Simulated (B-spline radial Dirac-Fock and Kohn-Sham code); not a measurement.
# Core-hole lifetimes of Sg³⁺

System: the Sg³⁺ ion in the configuration [Rn] 5f14 6d3 (predicted ground configuration).

Level of theory: a relativistic independent-particle model: LDA orbitals of the hole state, radiative multipoles to third order, Auger rates from the Coulomb interaction with a continuum orbital, Dirac-Fock energies; a B-spline atomic structure program.

Partial widths are in eV. Coster-Kronig decay leaves a hole in the same principal shell; its rates are the weakest part of the model, often 1.5 to 2.5 times too large and more for N holes. Holes without an open Auger channel, or with an unreliable SCF state, are not listed.

| hole | radiative | Auger | Coster-Kronig | total | fluorescence yield | lifetime (fs) |
| --- | --- | --- | --- | --- | --- | --- |
| K | 159 | 2.82 | 0 | 162 | ? | ? |
| L1 | 5.23 | 2.47 | 11.3 | 19.0 | 0.275 | 0.0346 |
| L2 | 8.59 | 3.18 | 2.50 | 14.3 | 0.602 | 0.0461 |
| L3 | 6.92 | 5.44 | 0 | 12.4 | 0.560 | 0.0533 |
| M1 | 0.294 | 2.01 | 19.3 | 21.6 | 0.0136 | 0.0305 |
| M2 | 0.291 | 2.09 | 15.0 | 17.4 | 0.0168 | 0.0379 |
| M3 | 0.328 | 3.35 | 9.99 | 13.7 | 0.0240 | 0.0482 |
| M4 | 0.468 | 4.66 | 0.605 | 5.73 | 0.0817 | 0.115 |
| M5 | 0.422 | 5.06 | 0 | 5.48 | 0.0771 | 0.120 |
| N1 | 0.0232 | 0.753 | 13.4 | 14.2 | 0.00164 | 0.0464 |
| N2 | 0.0264 | 0.804 | 13.4 | 14.3 | 0.00185 | 0.0461 |
| N3 | 0.0166 | 0.964 | 9.73 | 10.7 | 0.00155 | 0.0615 |
| N4 | 0.0124 | 1.14 | 4.96 | 6.11 | 0.00203 | 0.108 |
| N5 | 0.00979 | 1.29 | 5.42 | 6.73 | 0.00146 | 0.0979 |
| N6 | 0.000442 | 1.22 | 0 | 1.22 | 0.000364 | 0.541 |
| N7 | 0.000382 | 1.28 | 0 | 1.28 | 0.000299 | 0.516 |

**Question.** What are the fluorescence yield and the lifetime of the K hole?

**Answer.** The yield is the radiative width over the total, 0.983, and the lifetime is ħ/Γ = 0.00407 fs.

Values without a named source are computed, but for edge energies of neutral atoms, which are taken from tables.
